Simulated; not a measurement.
Th7+, configuration [Hg] 6p3 (the NIST ground configuration).

All-electron calculation, scalar-relativistic Kohn-Sham, exchange-only LDA, spin-polarised, spherical densities, point nucleus; open shells are filled with parallel spins first (spin-orbit coupling, left out, can overturn this in heavy ions). Program: a radial shooting solver on a logarithmic mesh with Libxc functionals.

Energy parts (eV):
| part | energy |
|---|---|
| total | -718779.22 |
| kinetic | 838867.56 |
| electron-nucleus | -1807874.00 |
| Hartree | 261884.83 |
| exchange | -11657.61 |

Orbitals (lengths in bohr, moments of r in powers of bohr; r(max) is where P^2 peaks; r(90%) holds 90 % of the orbital's charge):
| orbital | occ. | eigenvalue (eV) | r(max) | r(90%) | <r^2> |
|---|---|---|---|---|---|
| 1s up | 1 | -110058.0 | 0.008444 | 0.0260 | 0.0002782 |
| 1s down | 1 | -110057.8 | 0.008444 | 0.0260 | 0.0002782 |
| 2s up | 1 | -20472.16 | 0.04994 | 0.0924 | 0.004171 |
| 2s down | 1 | -20472.08 | 0.04994 | 0.0924 | 0.004171 |
| 2p up | 3 | -17142.84 | 0.04244 | 0.0897 | 0.003691 |
| 2p down | 3 | -17142.72 | 0.04244 | 0.0897 | 0.003691 |
| 3s up | 1 | -5188.124 | 0.1412 | 0.224 | 0.02673 |
| 3s down | 1 | -5188.023 | 0.1412 | 0.224 | 0.02673 |
| 3p up | 3 | -4259.165 | 0.1435 | 0.234 | 0.02845 |
| 3p down | 3 | -4259.054 | 0.1435 | 0.234 | 0.02845 |
| 3d up | 5 | -3426.940 | 0.1171 | 0.220 | 0.02365 |
| 3d down | 5 | -3426.838 | 0.1171 | 0.220 | 0.02365 |
| 4s up | 1 | -1360.869 | 0.3149 | 0.475 | 0.1242 |
| 4s down | 1 | -1360.710 | 0.3149 | 0.475 | 0.1242 |
| 4p up | 3 | -1057.215 | 0.3357 | 0.515 | 0.1445 |
| 4p down | 3 | -1057.043 | 0.3357 | 0.515 | 0.1444 |
| 4d up | 5 | -742.9589 | 0.3391 | 0.549 | 0.1583 |
| 4d down | 5 | -742.7729 | 0.3391 | 0.549 | 0.1582 |
| 4f up | 7 | -406.2721 | 0.2958 | 0.576 | 0.1609 |
| 4f down | 7 | -406.0796 | 0.2958 | 0.576 | 0.1608 |
| 5s up | 1 | -359.3471 | 0.6586 | 0.983 | 0.5412 |
| 5s down | 1 | -358.9250 | 0.6587 | 0.982 | 0.5407 |
| 5p up | 3 | -266.2845 | 0.7316 | 1.12 | 0.6881 |
| 5p down | 3 | -265.7856 | 0.7316 | 1.11 | 0.6856 |
| 5d up | 5 | -166.2676 | 0.8327 | 1.34 | 0.9652 |
| 5d down | 5 | -165.4115 | 0.8316 | 1.33 | 0.9526 |
| 6s up | 1 | -118.3424 | 1.385 | 2.05 | 2.381 |
| 6s down | 1 | -115.1225 | 1.372 | 2.04 | 2.342 |
| 6p up | 3 | -92.6953 | 1.601 | 2.38 | 3.189 |
| 6p down | 0 | -88.9262 | 1.588 | 2.38 | 3.174 |

The highest occupied level is 6p up at -92.695 eV. Summed over all electrons, <r^2> = 34.52 bohr^2, which gives a Langevin (diamagnetic) susceptibility term of -27.3 x 10^-6 cm^3/mol. Spin moment in Bohr magnetons: 3. The density falls to 0.001 e/bohr^3 at r = 3.10 bohr.

Timing: the run behind this took 0.33 s of wall time on one thread (processor not recorded).
